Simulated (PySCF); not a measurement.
PySCF input (M06-2X/def2-TZVPD):

```python
from pyscf import gto, scf, dft

mol = gto.M(
    atom='''
    C     1.39029172    0.60540425   -0.99050038
    Si   -0.07665276   -0.11884377   -0.03444433
    O    -0.77155695   -1.40943049   -0.56885293
    O    -1.12664399    1.21745901    0.07024429
    O     0.57383275   -0.30194342    1.52840228
    H     1.09233027    0.87291274   -2.00794995
    H     1.77634366    1.50590952   -0.50237936
    H     2.20490130   -0.12118678   -1.05392083
    H    -2.01083176    0.87865130   -0.09959596
    H     0.26359042   -1.15358031    1.85071996
    ''',
    basis='def2-tzvpd',
    charge=-1,
    spin=0,
    verbose=4,
)

mf = dft.RKS(mol, xc='m062x').density_fit(auxbasis='def2-universal-jkfit')
mf.grids.level = 4
mf.conv_tol = 1e-9
mf.max_cycle = 100
mf.max_memory = 1500
mf.kernel()
if not mf.converged:
    mf = mf.newton()
    mf.kernel(mf.make_rdm1())
mf.analyze()
```

End of the output:

```
Extra cycle  E= -556.496650875282  delta_E= -1.36e-12  |g|= 1.47e-06  |ddm|= 1.54e-05
converged SCF energy = -556.496650875282
**** SCF Summaries ****
Total Energy =                        -556.496650875282398
Nuclear Repulsion Energy =             249.247925276190159
One-electron Energy =                -1274.148777357012250
Two-electron Energy =                  468.404201205539664
Two-electron Coulomb Energy =          522.686503647094582
DFT Exchange-Correlation Energy =      -54.282302441554926
HOMO-LUMO gap [eV] =                     6.977094764762144
**** MO energy ****
MO #1   energy= -66.817136999623   occ= 2
MO #2   energy= -19.430484969051   occ= 2
MO #3   energy= -19.4304798359282  occ= 2
MO #4   energy= -19.3336532067103  occ= 2
MO #5   energy= -10.3382630643757  occ= 2
MO #6   energy= -5.34913597790061  occ= 2
MO #7   energy= -3.66166450706308  occ= 2
MO #8   energy= -3.66118244744447  occ= 2
MO #9   energy= -3.65929324398376  occ= 2
MO #10  energy= -0.935471498971191 occ= 2
MO #11  energy= -0.916685025943276 occ= 2
MO #12  energy= -0.7866687176992   occ= 2
MO #13  energy= -0.609169622999218 occ= 2
MO #14  energy= -0.426887369495518 occ= 2
MO #15  energy= -0.371179932044861 occ= 2
MO #16  energy= -0.309835979780274 occ= 2
MO #17  energy= -0.295820915060052 occ= 2
MO #18  energy= -0.290084884248235 occ= 2
MO #19  energy= -0.26942981743804  occ= 2
MO #20  energy= -0.265902974964046 occ= 2
MO #21  energy= -0.203800305531156 occ= 2
MO #22  energy= -0.201949270354459 occ= 2
MO #23  energy= -0.176793874230007 occ= 2
MO #24  energy= -0.126588827527987 occ= 2
MO #25  energy= -0.123491758750313 occ= 2
MO #26  energy= 0.132911746739414  occ= 0
MO #27  energy= 0.156068288771534  occ= 0
MO #28  energy= 0.163463808949216  occ= 0
MO #29  energy= 0.174097078275765  occ= 0
MO #30  energy= 0.197215605089308  occ= 0
MO #31  energy= 0.202751677490389  occ= 0
MO #32  energy= 0.203504215635929  occ= 0
MO #33  energy= 0.203859982509214  occ= 0
MO #34  energy= 0.226178854977602  occ= 0
MO #35  energy= 0.241990715886689  occ= 0
MO #36  energy= 0.25197680390411   occ= 0
MO #37  energy= 0.254785427249091  occ= 0
MO #38  energy= 0.266003099811008  occ= 0
MO #39  energy= 0.278092074914582  occ= 0
MO #40  energy= 0.286368281820934  occ= 0
MO #41  energy= 0.289077689374456  occ= 0
MO #42  energy= 0.298217167409544  occ= 0
MO #43  energy= 0.310819810211981  occ= 0
MO #44  energy= 0.321050116259943  occ= 0
MO #45  energy= 0.335658517500729  occ= 0
MO #46  energy= 0.342219911365838  occ= 0
MO #47  energy= 0.380743657030858  occ= 0
MO #48  energy= 0.390257498904955  occ= 0
MO #49  energy= 0.392335869139783  occ= 0
MO #50  energy= 0.403197452654312  occ= 0
MO #51  energy= 0.416296977210109  occ= 0
MO #52  energy= 0.419225419917978  occ= 0
MO #53  energy= 0.422815733264882  occ= 0
MO #54  energy= 0.426321028758489  occ= 0
MO #55  energy= 0.432681590772711  occ= 0
MO #56  energy= 0.438310294128367  occ= 0
MO #57  energy= 0.444456400056887  occ= 0
MO #58  energy= 0.452142303784966  occ= 0
MO #59  energy= 0.453106085212864  occ= 0
MO #60  energy= 0.467723647156098  occ= 0
MO #61  energy= 0.468071602087831  occ= 0
MO #62  energy= 0.484408758543719  occ= 0
MO #63  energy= 0.484941065734039  occ= 0
MO #64  energy= 0.500268196261839  occ= 0
MO #65  energy= 0.503234937036354  occ= 0
MO #66  energy= 0.516283990726224  occ= 0
MO #67  energy= 0.517681933963215  occ= 0
MO #68  energy= 0.536009134585895  occ= 0
MO #69  energy= 0.539848025577113  occ= 0
MO #70  energy= 0.550885240389627  occ= 0
MO #71  energy= 0.560941439940975  occ= 0
MO #72  energy= 0.568405659883633  occ= 0
MO #73  energy= 0.595828464419079  occ= 0
MO #74  energy= 0.617871855971839  occ= 0
MO #75  energy= 0.618699794466674  occ= 0
MO #76  energy= 0.620932863721216  occ= 0
MO #77  energy= 0.641955248630621  occ= 0
MO #78  energy= 0.653872541216937  occ= 0
MO #79  energy= 0.655661797032023  occ= 0
MO #80  energy= 0.674090584806075  occ= 0
MO #81  energy= 0.67838833233419   occ= 0
MO #82  energy= 0.687271772121524  occ= 0
MO #83  energy= 0.710068774000331  occ= 0
MO #84  energy= 0.717871976607563  occ= 0
MO #85  energy= 0.752396839245043  occ= 0
MO #86  energy= 0.757507390700027  occ= 0
MO #87  energy= 0.774825787417463  occ= 0
MO #88  energy= 0.787627092219155  occ= 0
MO #89  energy= 0.816655553243337  occ= 0
MO #90  energy= 0.820565419860746  occ= 0
MO #91  energy= 0.835747963666906  occ= 0
MO #92  energy= 0.838619731485043  occ= 0
MO #93  energy= 0.853274989644076  occ= 0
MO #94  energy= 0.855127913801347  occ= 0
MO #95  energy= 0.870594816948557  occ= 0
MO #96  energy= 0.884918875852793  occ= 0
MO #97  energy= 0.898047782859291  occ= 0
MO #98  energy= 0.921152242773716  occ= 0
MO #99  energy= 0.922584720336893  occ= 0
MO #100 energy= 0.930075160927323  occ= 0
MO #101 energy= 0.942680792138434  occ= 0
MO #102 energy= 0.986764857226921  occ= 0
MO #103 energy= 1.00891048623672   occ= 0
MO #104 energy= 1.01403969374439   occ= 0
MO #105 energy= 1.01456540913649   occ= 0
MO #106 energy= 1.03060004521212   occ= 0
MO #107 energy= 1.07425483211349   occ= 0
[...]
```

It need not be the lowest isomer of its formula. Whether it binds its extra electron was not tested at this geometry.
